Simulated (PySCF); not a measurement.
**Dipole response of Po²⁺ (polonium, charge +2)**

[Xe] 4f14 5d10 6s2 6p2, high-spin 3P determinant. Calculation: PySCF 2.14, in aug-cc-pwCVTZ-DK3 with one added diffuse shell each of s, d, f type (12s10p9d6f1g, 138 functions); the spin-free X2C one-electron Hamiltonian (Gaussian nucleus). Coupled (time-dependent) response in atomic units; α is the mean over directions.

```json
{"method": "UHF", "mean α (bohr³)": "16.69", "α xx, yy, zz": "15.71, 17.19, 17.19", "C₆ (like pair)": "133.2", "S(−4)": "56.56"}
```

S(−4) is the Cauchy moment in α(ω) = α(0) + S(−4) ω² + …

Spin-orbit coupling is absent.

α(iu) at UHF:

| u (hartree) | α(iu) (bohr³) |
| --- | --- |
| 0 | 16.69 |
| 0.0500 | 16.55 |
| 0.100 | 16.15 |
| 0.200 | 14.75 |
| 0.300 | 12.96 |
| 0.500 | 9.617 |
| 0.750 | 6.776 |
| 1.00 | 5.068 |
| 1.50 | 3.261 |
| 2.00 | 2.340 |
| 3.00 | 1.404 |
| 5.00 | 0.6678 |

For an ion, C₆ is the dispersion term alone; charge-induced terms of lower order in 1/R come first.

The components differ because the open shell of this determinant is not spherical; for a pure term their mean is the scalar polarisability.

Spin-orbit coupling is strong in this species (close to jj coupling), so the high-spin LS determinant is a model state, not a physical level.
